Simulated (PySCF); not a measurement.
Isomers of C5H3F3O. Method: TDDFT CAM-B3LYP/def2-SVPD, vertical, gas phase, core orbitals frozen in the response in PySCF. Geometries: GFN2-xTB; one conformer of each isolated species. Triplets are in the Tamm–Dancoff approximation.

Task: Rank by computed lowest singlet excitation energy, highest first.
A. `O=c1cc1CC(F)(F)F`
B. `CC(=O)C#CC(F)(F)F`
C. `C=CC(=O)C(=C(F)F)F`
D. `FC1=C[C@H](F)C(F)=CO1`

Result: D (6.35 eV), A (4.58 eV), B (4.01 eV), C (3.66 eV).

```csv
SMILES,S1 (eV),LUMO (eV),α (au),T1 (eV),f (S1),S1 mainly
FC1=C[C@H](F)C(F)=CO1,6.35,0.59,60.8,4.27,0.052,H→L (90%)
O=c1cc1CC(F)(F)F,4.58,-0.14,60.4,4.14,0.001,H→L (98%)
CC(=O)C#CC(F)(F)F,4.01,-1.42,65.1,3.45,0.000,H→L (95%)
C=CC(=O)C(F)=C(F)F,3.66,-1.57,68.4,3.21,0.000,H-1→L (97%)
```

H and L stand for HOMO and LUMO.

- `FC1=C[C@H](F)C(F)=CO1`: Löwdin shares by element: HOMO carbon 48% or more, oxygen 20% (atoms not listed hold the other 32%); LUMO carbon 62% or more, oxygen 8% (atoms not listed hold the other 31%).
- `O=c1cc1CC(F)(F)F`: Löwdin shares by element: HOMO oxygen 52%, carbon 40% or more; LUMO carbon 78% or more, hydrogen 8% or more.
- `CC(=O)C#CC(F)(F)F`: Löwdin shares by element: HOMO oxygen 67%, carbon 29% or more; LUMO carbon 59% or more, oxygen 25% (atoms not listed hold the other 17%).
- `C=CC(=O)C(F)=C(F)F`: Löwdin shares by element: HOMO carbon 53% or more, fluorine 14% or more, oxygen 11% (atoms not listed hold the other 22%); LUMO carbon 50% or more, oxygen 19% (atoms not listed hold the other 31%).

Timing: 4 timed runs behind this (TDDFT CAM-B3LYP/def2-SVPD; inputs of 12 atoms) took 42 s to 3 min of wall time each, on one thread of Arm Neoverse V2 or Intel Xeon at 2.5 GHz (where recorded). Some hosts were shared, so the times are rough.
